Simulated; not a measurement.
The numbers below are computed, except where a source is named.
Isoelectronic series with 63 electrons, all held in the configuration [Xe] 4f7 6s2, which need not be the ground one along the series. Code: a radial shooting solver on a logarithmic mesh with Libxc functionals. Model: scalar-relativistic Kohn-Sham, r2SCAN, spin-polarised, spherical densities, finite nucleus; open shells are filled with parallel spins first (spin-orbit coupling, left out, can overturn this in heavy ions); meta-GGA in the generalised Kohn-Sham scheme; Fermi nuclear charge, rms radius of each element as measured or else 0.836 A^(1/3) + 0.57 fm. Total energies (hartree) and orbital eigenvalues (hartree):

ion    E (hartree)    6s down      6s up      4f up    5p down
Eu     -10844.8363   -0.12733   -0.14107   -0.16383   -0.84188
Dy3+   -12154.8821   -1.00542   -1.03117   -2.21637   -2.41771
Tm6+   -13554.3255   -2.28600   -2.32238   -5.12619   -4.54207
Hf9+   -15044.7258   -3.90806   -3.95372   -8.73603   -7.12359
Re12+  -16628.3283   -5.85170   -5.90599  -12.99040  -10.13537
Pt15+  -18307.5318   -8.10889   -8.17151  -17.86079  -13.56545
Tl18+  -20085.1940  -10.67726  -10.74811  -23.33020  -17.40818
Po21+  -21964.4197  -13.55777  -13.63687  -29.38753  -21.66132
Fr24+  -23948.7052  -16.75372  -16.84118  -36.02511  -26.32470
Th27+  -26042.2749  -20.27048  -20.36646  -43.23731  -31.39953
Np30+  -28250.2105  -24.11537  -24.22009  -51.01981  -36.88803
Cm33+  -30576.7035  -28.29653  -28.41021  -59.36955  -42.79340
Es36+  -33028.3383  -32.82482  -32.94775  -68.28376  -49.11932
No39+  -35611.5497  -37.71241  -37.84486  -77.76036  -55.87019
Db42+  -38333.9617  -42.97367  -43.11590  -87.79754  -63.05090
Hs45+  -41205.6373  -48.62650  -48.77879  -98.39346  -70.66669
Rg48+  -44234.3481  -54.68818  -54.85073  -109.5472  -78.72371
Fl51+  -47434.2811  -61.18351  -61.35647  -121.2570  -87.22799
Ts54+  -50819.9668  -68.13954  -68.32295  -133.5213  -96.18623

Timing: 19 timed runs behind this took 0.25 to 0.72 s of wall time each (median 0.27 s), on one thread (processor not recorded).
